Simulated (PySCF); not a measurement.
Compound: C₆H₁₀FNO.
Cartesian coordinates in Å at the GFN2-xTB level; atoms count from 1:
```
atom  x, y, z in Å
C1    -1.1361    0.8829    0.6612
N2    -0.9811    0.1617   -0.5804
C3    -1.8861    0.5428   -1.6424
C4    -0.1614   -0.8947   -0.7714
O5    -0.1019   -1.4895   -1.8305
C6     0.7356   -1.2963    0.4015
C7     1.9941   -0.4900    0.3582
C8     2.4566    0.2683    1.3346
F9     1.8128    0.3981    2.5150
H10   -1.8191    0.3651    1.3424
H11   -0.1828    1.0292    1.1603
H12   -1.5541    1.8639    0.4398
H13   -1.7080   -0.1135   -2.4916
H14   -1.7047    1.5774   -1.9412
H15   -2.9230    0.4396   -1.3155
H16    0.2313   -1.1963    1.3608
H17    0.9908   -2.3460    0.2371
H18    2.5615   -0.5425   -0.5579
H19    3.3658    0.8493    1.3125
```

The calculation used PBE0/pcSseg-1 in PySCF (dipole) on a GFN2-xTB geometry, gas phase.

Masses are those of the commonest isotopes; rigid-rotor values at the optimised geometry. The values belong to one conformer with, in the numbering `[CH3:1][N:2]([CH3:3])[C:4](=[O:5])[CH2:6]/[CH:7]=[CH:8]\[F:9]`, C1–N2–C4–O5 178°, N2–C4–C6–C7 -86°, C4–C6–C7–C8 124°.

(1) Give the principal moments of inertia and the rotational constants in MHz.

(2) Classify the top.

(3) Is it planar, by Δ = Ic − Ia − Ib?

(4) Where do the levels up to J = 5 lie, in K?

(5) Predict some low-J microwave lines.

(6) Estimate the classical rotational partition function at 10 K, 298.15 K and 500 K.

Answers

(1) Ia = 185.17, Ib = 494.68, Ic = 620.56 u·Å²; 505379 MHz·u·Å²/I gives A = 2729, B = 1022, C = 814.4 MHz.

(2) An asymmetric top. Ray's parameter κ = (2B − A − C)/(A − C) = -0.784; −1 is the prolate and +1 the oblate limit.

(3) Not planar: Δ = Ic − Ia − Ib = -59.29 u·Å². For a rigid frame Δ = −2 Σ m c², so Σ m c² = 29.64 u·Å² lies off the ab plane: 11.40 from hydrogen and 18.25 from heavier atoms. The atom farthest from that plane is 1.47 Å away.

(4) Above 0(0,0), as E/k:
J = 1: 1(0,1) 0.088, 1(1,1) 0.170, 1(1,0) 0.180
J = 2: 2(0,2) 0.263, 2(1,2) 0.336, 2(1,1) 0.366, 2(2,1) 0.612, 2(2,0) 0.613
J = 3: 3(0,3) 0.524, 3(1,3) 0.585, 3(1,2) 0.645, 3(2,2) 0.876, 3(2,1) 0.881, 3(3,1) 1.312, 3(3,0) 1.312
J = 4: 4(0,4) 0.869, 4(1,4) 0.916, 4(1,3) 1.015, 4(2,3) 1.228, 4(2,2) 1.241, 4(3,2) 1.666, 4(3,1) 1.666, 4(4,1) 2.273, 4(4,0) 2.273
J = 5: 5(0,5) 1.294, 5(1,5) 1.329, 5(1,4) 1.477, 5(2,4) 1.667, 5(2,3) 1.695, 5(3,3) 2.109, 5(3,2) 2.110, 5(4,2) 2.715, 5(4,1) 2.715, 5(5,1) 3.496, 5(5,0) 3.496

(5) The dipole components are |μa| = 0.92 D, |μb| = 2.67 D, |μc| = 0.57 D. Intensities carry the squares of the components, which stand as 0.12 : 1.00 : 0.05 (a : b : c). Some lines, for components of 0.1 D or more:

| type | branch | J(Ka,Kc) | MHz | lower level (cm⁻¹) |
| --- | --- | --- | --- | --- |
| a | Q | 2(1,1) ← 2(1,2) | 622 | 0.234 |
| b | R | 3(1,2) ← 2(2,1) | 684 | 0.425 |
| c | Q | 1(1,1) ← 1(0,1) | 1708 | 0.061 |
| a | R | 1(0,1) ← 0(0,0) | 1836 | 0.000 |
| b | Q | 1(1,0) ← 1(0,1) | 1915 | 0.061 |
| b | R | 2(0,2) ← 1(1,1) | 1947 | 0.118 |
| a | R | 2(1,2) ← 1(1,1) | 3465 | 0.118 |
| b | R | 1(1,1) ← 0(0,0) | 3544 | 0.000 |
| a | R | 2(0,2) ← 1(0,1) | 3654 | 0.061 |
| a | R | 2(1,1) ← 1(1,0) | 3879 | 0.125 |
| a | R | 3(1,3) ← 2(1,2) | 5187 | 0.234 |
| b | Q | 2(2,1) ← 2(1,2) | 5745 | 0.234 |
| c | R | 2(1,1) ← 1(0,1) | 5794 | 0.061 |
| b | Q | 3(3,0) ← 3(2,1) | 8980 | 0.612 |
| b | R | 2(2,1) ← 1(1,0) | 9002 | 0.125 |
| b | Q | 3(3,1) ← 3(2,2) | 9067 | 0.609 |
| c | R | 2(2,1) ← 1(1,1) | 9209 | 0.118 |
| b | R | 3(2,1) ← 2(1,2) | 11341 | 0.234 |
| b | R | 3(3,1) ← 2(2,0) | 14557 | 0.426 |
| c | R | 3(3,1) ← 2(2,1) | 14575 | 0.425 |

(6) Point group C1, symmetry number σ = 1; q = (√π/σ)·√((kT/h)³/(ABC)), k/h = 20836.6 MHz/K: 3540 at 10 K, 576000 at 298.15 K, 1250000 at 500 K.

No frequency check. Constants of a rigid frame at the computed geometry: no zero-point averaging, no centrifugal distortion. A rigid rotor knows nothing of internal rotation, which can split or shift real lines. Quadrupole hyperfine structure (14N) is left out.

The PBE0/pcSseg-1 NMR shielding run behind this (19 atoms in its input) took 40 s of wall time on one thread (processor not recorded).
